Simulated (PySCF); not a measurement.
Lowest singlet excitation (eV) of eight compounds of closed-shell metals: TDA-PBE beside TDA-M06-2X, computed with PySCF for isolated molecules in the bases named; differences from unrounded values. The eight are the first of their class met in an unordered collection, after screening for sound electronic states; none was chosen by its value. Each molecule has one DFT geometry for both levels.

```
molecule                                                                                                                                            basis  TDA-M06-2X  TDA-PBE  difference
----------------------------------------------------------------------------------------------------------------------------------------------  ---------  ----------  -------  ----------
Al(H)(F)2(AsH3) (AlAsF2H4), SMILES [AsH3].[F][AlH][F] (of its parts, which are bonded in the computed structure), neutral, multiplicity 1       def2-SVPD        7.10     6.07       -1.03
Zn(NH2)(SMe) (CH5NSZn), SMILES C[S][Zn][NH2]                                                                                                    def2-SVPD        4.84     4.20       -0.64
GaFClBr, SMILES [F][Ga]([Cl])[Br]                                                                                                               def2-SVPD        5.97     4.86       -1.11
FGaH6Si2, SMILES [Ga]([SiH3])([F])[SiH3]                                                                                                        def2-SVPD        3.89     3.73       -0.15
Mg(iPr)(OH) (C3H8MgO), SMILES C[CH](C)[Mg][OH]                                                                                                  def2-SVPD        4.72     4.33       -0.39
Al(Cl)2(Me)(OH2) (CH5AlCl2O), SMILES O.[CH3][Al]([Cl])[Cl] (of its parts, which are bonded in the computed structure), neutral, multiplicity 1  def2-SVPD        6.96     5.50       -1.46
Ga(H)2(Me)(NH3) (CH8GaN), SMILES N.[CH3][GaH2] (of its parts, which are bonded in the computed structure), neutral, multiplicity 1              def2-SVPD        6.10     4.86       -1.25
Ga(OH)2(SeH) (GaH3O2Se), SMILES [OH][Ga]([OH])[SeH]                                                                                             def2-SVPD        5.19     4.28       -0.90
```

TDA-PBE lies below TDA-M06-2X in 8 and above it in 0 of the eight; the mean signed difference is -0.87 and the largest -1.46 eV.
